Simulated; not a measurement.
Final energies of SnF ([F][Sn]) in kcal/mol relative to the state "doublet", each level at its own relaxed geometry (unnamed code in def2-TZVP with def2 ECPs; correlated levels with the program's default frozen cores; the program runs unrestricted). A few starts can't show that the lowest structure is among them.

The multiplicity alone is fixed; the levels may sit in different spatial states of the open shells.

CCSD(T) started from a stationary point reached with PBE0/def2-TZVP with def2 ECPs, and so inherits that basin.

The structure taken as zero, at frozen-core CCSD(T)/def2-TZVP with def2 ECPs:

```xyz
2

Sn    -0.4674    -0.4865    -0.6989
F      0.4674     0.4865     0.6989
```
Charge 0, spin multiplicity 2.

| state | ends at CCSD(T) as | PBE | r2SCAN | B3LYP (VWN5) | PBE0 | CCSD(T) |
|---|---|---|---|---|---|---|
| doublet | bonds of the start (C∞v) | 0.0 | 0.0 | 0.0 | 0.0 | 0.0 |
| quartet | bonds of the start (C∞v) | 93.2 | 87.0 | 96.4 | 89.6 | 88.1 |

Frozen orbitals beyond the core potentials: 5. Spin–orbit coupling is left out, which matters for heavy atoms.
